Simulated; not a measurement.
Problem. The table gives one normalised radial function P(r) = r R(r) of Pu in [Rn] 5f6 7s2 (r in bohr). All-electron calculation, scalar-relativistic Kohn-Sham, Slater X-alpha with alpha = 0.629, spin-polarised, spherical densities, finite nucleus; open shells are filled with parallel spins first (spin-orbit coupling, left out, can overturn this in heavy ions); Fermi nuclear charge, rms radius 5.8948 fm. Program: a radial shooting solver on a logarithmic mesh with Libxc functionals.

r	P
0.002306	0.0336
0.002706	0.0358
0.003176	0.0378
0.003727	0.0394
0.004409	0.0404
0.005173	0.0405
0.006071	0.0394
0.007182	0.0367
0.008428	0.0324
0.00989	0.0260
0.01161	0.0174
0.01373	0.0059
0.01611	-0.0070
0.01891	-0.0213
0.02237	-0.0365
0.02625	-0.0492
0.0308	-0.0580
0.03614	-0.0603
0.04276	-0.0529
0.05018	-0.0352
0.05888	-0.0077
0.06965	0.0277
0.08174	0.0602
0.09592	0.0815
0.1126	0.0819
0.1332	0.0535
0.1563	0.0021
0.1834	-0.0586
0.2169	-0.1072
0.2546	-0.1145
0.2987	-0.0718
0.3506	0.0112
0.4147	0.1072
0.4866	0.1633
0.5711	0.1514
0.6756	0.0602
0.7928	-0.0717
0.9303	-0.1955
1.092	-0.2602
1.291	-0.2325
1.516	-0.1169
1.779	0.0565
2.104	0.2546
2.469	0.4160
2.897	0.5220
3.4	0.5608
4.022	0.5332
4.72	0.4575
5.539	0.3553
6.552	0.2438
7.689	0.1520
9.023	0.0839
10.59	0.0406
12.53	0.0161
14.7	0.0056

Which n and l does it have? It may be an empty orbital.

Solution. n = 7, l = 0: the number of nodes gives n - l - 1 = 6, the rise at small r (about r^(l+1), flatter next to the nucleus through relativity) gives l, and the extent must fit the shell. The curve is that of 7s up; the table hardly tells the two spins apart. 7s up: eigenvalue -3.275 eV, 6 radial nodes at r = 0.0148, 0.0612, 0.157, 0.344, 0.729, 1.69 bohr, <r> = 4.12 bohr, 90 % of the charge inside 6.12 bohr.

The calculation behind this took 0.32 s on one thread (processor not recorded).
